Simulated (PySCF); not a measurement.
Br2Si, charge +2, singlet, at a GFN2-xTB geometry of the parent state (a state made from the parent by changing its charge); DF-PBE/aug-cc-pVDZ run with PySCF.

The PySCF input:
```python
from pyscf import gto, scf, dft

mol = gto.M(
    atom='''
Si   -0.02306863   -0.00441753    1.20707901
Br    0.95296278   -1.45162520   -0.22860751
Br   -0.94373533    1.45339221   -0.25422409
''',
    basis='aug-cc-pvdz',
    charge=2,
    verbose=4,
)

mf = dft.RKS(mol)
mf.xc = 'pbe'
mf = mf.density_fit(auxbasis='def2-universal-jkfit')
mf.kernel()
```

Task: Predict the main parts of the log of this PySCF run.

Result: 
```
PySCF version 2.14.0

[INPUT] verbose = 4
[INPUT] num. atoms = 3
[INPUT] num. electrons = 82
[INPUT] charge = 2
[INPUT] spin (= nelec alpha-beta = 2S) = 0
[INPUT] symmetry False subgroup None
[INPUT] Mole.unit = angstrom
[INPUT] Symbol           X                Y                Z      unit          X                Y                Z       unit  Magmom
[...]
nuclear repulsion = 416.293410416707
number of shells = 26
number of NR pGTOs = 222
number of NR cGTOs = 99
basis = aug-cc-pvdz
ecp = {}

******** <class 'pyscf.df.df_jk.DFRKS'> ********
method = DFRKS
initial guess = minao
damping factor = 0
level_shift factor = 0
DIIS = <class 'pyscf.scf.diis.CDIIS'>
diis_start_cycle = 1
diis_space = 8
diis_damp = 0
SCF conv_tol = 1e-09
SCF conv_tol_grad = None
SCF max_cycles = 50
direct_scf = False
XC library pyscf.dft.libxc version 7.1.2
    S. Lehtola, C. Steigemann, M. J. T. Oliveira, and M. A. L. Marques,  SoftwareX 7, 1–5 (2018)
XC functionals = pbe
    J. P. Perdew, K. Burke, and M. Ernzerhof,  Phys. Rev. Lett. 77, 3865 (1996)
    J. P. Perdew, K. Burke, and M. Ernzerhof,  Phys. Rev. Lett. 78, 1396 (1997)
    J. P. Perdew, K. Burke, and M. Ernzerhof,  Phys. Rev. Lett. 77, 3865 (1996)
    J. P. Perdew, K. Burke, and M. Ernzerhof,  Phys. Rev. Lett. 78, 1396 (1997)
radial grids:
    Treutler-Ahlrichs [JCP 102, 346 (1995); DOI:10.1063/1.469408] (M4) radial grids

becke partition: Becke, JCP 88, 2547 (1988); DOI:10.1063/1.454033
pruning grids: <function nwchem_prune>
grids dens level: 3
symmetrized grids: False
atomic radii adjust function: <function treutler_atomic_radii_adjust>
small_rho_cutoff = 0
Set gradient conv threshold to 3.16228e-05
Initial guess from minao.
tot grids = 60032
init E= -5435.00619571167
[...]
cycle= 1 E= -5435.77231310209  delta_E= -0.766  |g|= 0.568  |ddm|=  1.7
[...]
cycle= 2 E= -5433.95223373893  delta_E= 1.82  |g|= 2.18  |ddm|= 2.89
[...]
cycle= 3 E= -5435.71300266629  delta_E= -1.76  |g|= 0.632  |ddm|= 1.59
[...]
cycle= 4 E= -5435.9053914902  delta_E= -0.192  |g|= 0.284  |ddm|= 2.19
[...]
cycle= 5 E= -5435.94840522951  delta_E= -0.043  |g|= 0.0683  |ddm|= 0.353
[...]
cycle= 6 E= -5435.82267614885  delta_E= 0.126  |g|= 0.363  |ddm|= 2.12
[...]
cycle= 7 E= -5435.94474155975  delta_E= -0.122  |g|= 0.112  |ddm|= 2.13
[...]
cycle= 8 E= -5435.81783129497  delta_E= 0.127  |g|= 0.39  |ddm|=  2.1
[...]
cycle= 9 E= -5435.82013899279  delta_E= -0.00231  |g|= 0.373  |ddm|= 0.247
[...]
[...]
cycle= 23 E= -5435.92605069362  delta_E= 0.0207  |g|= 0.213  |ddm|= 0.421
[...]
cycle= 24 E= -5435.92994043752  delta_E= -0.00389  |g|= 0.195  |ddm|=  0.1
[...]
cycle= 25 E= -5435.94083000548  delta_E= -0.0109  |g|= 0.13  |ddm|= 0.182
[...]
cycle= 26 E= -5435.84309255124  delta_E= 0.0977  |g|= 0.379  |ddm|= 2.03
[...]
cycle= 27 E= -5435.8228054018  delta_E= 0.0203  |g|= 0.384  |ddm|= 0.517
[...]
cycle= 28 E= -5435.81994133279  delta_E= 0.00286  |g|= 0.39  |ddm|= 0.0275
[...]
cycle= 29 E= -5435.82039988401  delta_E= -0.000459  |g|= 0.39  |ddm|= 0.0163
[...]
cycle= 30 E= -5435.82263808077  delta_E= -0.00224  |g|= 0.393  |ddm|= 0.112
[...]
cycle= 31 E= -5435.90030775636  delta_E= -0.0777  |g|= 0.296  |ddm|= 1.56
[...]
cycle= 32 E= -5435.87097274854  delta_E= 0.0293  |g|= 0.362  |ddm|= 0.461
[...]
cycle= 33 E= -5435.91590309722  delta_E= -0.0449  |g|= 0.237  |ddm|= 0.516
[...]
cycle= 34 E= -5435.68105153141  delta_E= 0.235  |g|= 0.658  |ddm|= 2.05
[...]
cycle= 35 E= -5435.7841929726  delta_E= -0.103  |g|= 0.505  |ddm|= 0.258
[...]
cycle= 36 E= -5435.91647218071  delta_E= -0.132  |g|= 0.228  |ddm|= 1.17
[...]
cycle= 37 E= -5435.94878275713  delta_E= -0.0323  |g|= 0.0621  |ddm|=  1.1
[...]
cycle= 38 E= -5435.86361454758  delta_E= 0.0852  |g|= 0.374  |ddm|= 1.59
[...]
cycle= 39 E= -5435.79920729066  delta_E= 0.0644  |g|= 0.471  |ddm|= 0.755
[...]
cycle= 40 E= -5435.82164267462  delta_E= -0.0224  |g|= 0.376  |ddm|= 1.07

WARN: HOMO -0.708361283175796 == LUMO -0.70800434111993

cycle= 41 E= -5435.82934979681  delta_E= -0.00771  |g|= 0.404  |ddm|= 1.06

WARN: HOMO -0.708343747582236 == LUMO -0.707990567172883

cycle= 42 E= -5435.95029320991  delta_E= -0.121  |g|= 0.0413  |ddm|= 1.95
[...]
cycle= 43 E= -5435.82582097436  delta_E= 0.124  |g|= 0.403  |ddm|= 1.99
[...]
cycle= 44 E= -5435.81780738766  delta_E= 0.00801  |g|= 0.389  |ddm|= 0.447

WARN: HOMO -0.708992243865644 == LUMO -0.708183372372899

cycle= 45 E= -5435.84734317365  delta_E= -0.0295  |g|= 0.386  |ddm|= 0.844
[...]
cycle= 46 E= -5435.83542444934  delta_E= 0.0119  |g|= 0.406  |ddm|= 0.155

WARN: HOMO -0.708833442128489 == LUMO -0.708248093481766

cycle= 47 E= -5435.82889450624  delta_E= 0.00653  |g|= 0.39  |ddm|= 0.358
[...]
cycle= 48 E= -5435.82366534253  delta_E= 0.00523  |g|= 0.378  |ddm|= 0.312
[...]
cycle= 49 E= -5435.81446869328  delta_E= 0.0092  |g|= 0.426  |ddm|= 1.07
[...]
cycle= 50 E= -5435.81914766501  delta_E= -0.00468  |g|= 0.392  |ddm|= 1.08
SCF not converged.
SCF energy = -5435.81914766501
```

Convergence was not reached.
